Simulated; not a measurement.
Reactions of C2H5BF2 (`FCBCF`).

Gas-phase electronic energies from the program, PBE0-D4/def2-TZVP geometries. CCSD(T)/CBS is the MP2 limit (def2-TZVPP, def2-QZVPP) plus CCSD(T) − MP2 in def2-TZVPP, frozen cores. This one scheme is used for every species. DFT in def2-TZVPP. def2 core potentials past Kr. For Ge, I, Se, Sn outer-core shells are correlated without core-valence functions, which leaves a few kJ/mol of doubt a bond. Scalar relativity is left out up to krypton. Each species was taken in one conformer, which may not be the lowest.

```csv
reaction,r2SCAN-D4 (eV),PBE0-D4 (eV),HF/CBS(def2) (eV),CCSD/CBS(def2) (eV),CCSD(T)/CBS(def2) (eV)
`FCBCF` + `BN=CC` → `BN=CBCF` + `CCF`,0.03,0.05,0.06,0.03,0.01
`FCBCF` + `[SnH3][I]` → `FC[BH][SnH3]` + `FCI`,1.77,1.77,2.07,1.81,1.75
`FCBCF` + `FCC(F)F` → `FBCF` + `FCC(F)CF`,-1.61,-1.60,-1.67,-1.70,-1.71
`FCBCF` + `[CH3][GeH]([F])[SiH3]` → `CBCF` + `F[CH2][GeH]([F])[SiH3]`,0.20,0.20,0.21,0.20,0.20
`FCBCF` + H₂ → `CBCF` + H–F,-1.13,-1.21,-1.22,-1.30,-1.28
`FCBCF` + `C[SeH]` → `C[Se]BCF` + `CF`,-0.85,-0.86,-0.73,-0.87,-0.91
`FCBCF` + `[SnH3][I]` → `FCBI` + `F[CH2][SnH3]`,0.87,0.88,1.15,0.90,0.84
`FCBCF` → `CC(F)BF`,-2.03,-2.00,-2.08,-2.10,-2.11
`FCBCF` + HI → `FCBI` + `CF`,-0.69,-0.70,-0.66,-0.72,-0.76
`FCBCF` + `CCOCF` → `CBCF` + `FCCOCF`,-0.13,-0.13,-0.15,-0.13,-0.13
```

Largest T1 diagnostic: 0.015, for `BN=CBCF`.

Wall times of runs on species here (2 to 12 atoms): CCSD(T)/def2-QZVPP single point (4 runs), 0.15 to 16 s each on 2 threads; PBE0-D4/def2-TZVP vibrational analysis (19 runs), 0.15 s to 2.5 min each on 2 to 4 threads. They ran on various Arm Neoverse and Intel Xeon processors (where recorded). Some hosts were shared, so the times are rough. The program was a development build.
